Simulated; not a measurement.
Values are calculated unless marked as measured or tabulated.
The protactinium ion Pa9+, configuration [Hg] 6p2 (the NIST ground configuration). Level of theory: Dirac Kohn-Sham, PBE, spin-unpolarised, spherical densities, point nucleus; open shells are shared between the two j in proportion to 2j + 1 (a radial shooting solver on a logarithmic mesh with Libxc functionals).

Normalised radial functions P(r) = r R(r) (large component), r in bohr:

| r | 6s1/2 | 6p3/2 |
|---|---|---|
| 0.001759 | 0.0996 | 0.0040 |
| 0.002346 | 0.1150 | 0.0067 |
| 0.003129 | 0.1293 | 0.0111 |
| 0.004173 | 0.1398 | 0.0182 |
| 0.005566 | 0.1424 | 0.0293 |
| 0.007423 | 0.1317 | 0.0462 |
| 0.009981 | 0.0999 | 0.0713 |
| 0.01331 | 0.0436 | 0.1041 |
| 0.01775 | -0.0374 | 0.1430 |
| 0.02368 | -0.1300 | 0.1795 |
| 0.03158 | -0.2019 | 0.1956 |
| 0.04212 | -0.2032 | 0.1641 |
| 0.05664 | -0.0865 | 0.0574 |
| 0.07554 | 0.1214 | -0.1072 |
| 0.1007 | 0.2898 | -0.2495 |
| 0.1344 | 0.2263 | -0.2322 |
| 0.1792 | -0.1082 | 0.0127 |
| 0.239 | -0.4077 | 0.3168 |
| 0.3188 | -0.2458 | 0.3296 |
| 0.4286 | 0.3352 | -0.0950 |
| 0.5717 | 0.6065 | -0.5245 |
| 0.7625 | 0.1035 | -0.3997 |
| 1.017 | -0.7264 | 0.2870 |
| 1.356 | -1.0523 | 0.8923 |
| 1.809 | -0.7146 | 0.8835 |
| 2.432 | -0.2432 | 0.4392 |
| 3.244 | -0.0398 | 0.1095 |
| 4.327 | -0.0025 | 0.0114 |

6s1/2: eigenvalue -152.40 eV, 5 radial nodes at r = 0.0157, 0.0644, 0.166, 0.365, 0.790 bohr, <r> = 1.39 bohr, 90 % of the charge inside 1.93 bohr. 6p3/2: eigenvalue -120.05 eV, 4 radial nodes at r = 0.0631, 0.177, 0.407, 0.914 bohr, <r> = 1.62 bohr, 90 % of the charge inside 2.27 bohr.

Timing: the run behind this took 0.2 s on one thread (processor not recorded).
